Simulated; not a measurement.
MoO naphthalocyanine (C₄₈H₂₄MoN₈O), 82 atoms. Hardware: 11 threads of AMD EPYC 7R13 on a shared host and a whole NVIDIA H100 80GB HBM3.

In the def2 sets Mo takes a core potential; there is no spin–orbit coupling. Single mean-field runs in def2-SVP, def2-TZVP are fitted with def2-universal-jkfit.

Question: How many basis functions does each of these runs have, and roughly what does it cost? PBE-D4/def2-TZVP, charge 0 singlet, energy and forces, from earlier orbitals; PBE0-D4/def2-SVP, charge 0 singlet, energy, from earlier orbitals; r2SCAN-D4/def2-TZVP, charge 0 singlet, energy, from earlier orbitals; PBE-D4/def2-TZVP, charge 0 triplet, energy, from earlier orbitals; r2SCAN-D4/def2-TZVP, charge 0 triplet, energy, from earlier orbitals; HF/STO-3G, charge 0 triplet, energy; HF/STO-3G, charge 0 singlet, energy; r2SCANh-D4/def2-TZVP, charge 0 triplet, energy, from earlier orbitals; r2SCAN-D4/def2-SVP, charge 0 triplet, relaxation, 8 steps; PBE0-D4/def2-TZVP, charge 1 doublet at the geometry of the charge 0 singlet, energy; PBE-D4/def2-SVP, charge 0 singlet, energy, from earlier orbitals; PBE0-D4/def2-TZVP, charge -1 doublet at the geometry of the charge 0 singlet, energy.

Answer: Other jobs shared the machine, so times can vary by a factor of up to 3.

```csv
run,functions,fitting or Cholesky vectors,wall time,peak host memory (GiB)
"HF/STO-3G, charge 0 singlet, energy",336,4840,8 s,1.2
"HF/STO-3G, charge 0 triplet, energy",336,4839,11 s,1.2
"PBE-D4/def2-SVP, charge 0 singlet, energy, from earlier orbitals",949,4980,12 s,1.3
"PBE0-D4/def2-SVP, charge 0 singlet, energy, from earlier orbitals",949,4980,15 s,1.3
"r2SCAN-D4/def2-TZVP, charge 0 singlet, energy, from earlier orbitals",1951,4980,22 s,2
"PBE-D4/def2-TZVP, charge 0 singlet, energy and forces, from earlier orbitals",1951,4980,24 s,2
"PBE-D4/def2-TZVP, charge 0 triplet, energy, from earlier orbitals",1951,4980,29 s,3.8
"r2SCAN-D4/def2-TZVP, charge 0 triplet, energy, from earlier orbitals",1951,4980,31 s,4.3
"PBE0-D4/def2-TZVP, charge 1 doublet at the geometry of the charge 0 singlet, energy",1951,4980,62 s,4
"r2SCANh-D4/def2-TZVP, charge 0 triplet, energy, from earlier orbitals",1951,4980,68 s,4.3
"PBE0-D4/def2-TZVP, charge -1 doublet at the geometry of the charge 0 singlet, energy",1951,4980,81 s,3.9
"r2SCAN-D4/def2-SVP, charge 0 triplet, relaxation, 8 steps",949,4980,85 s,1.6
```
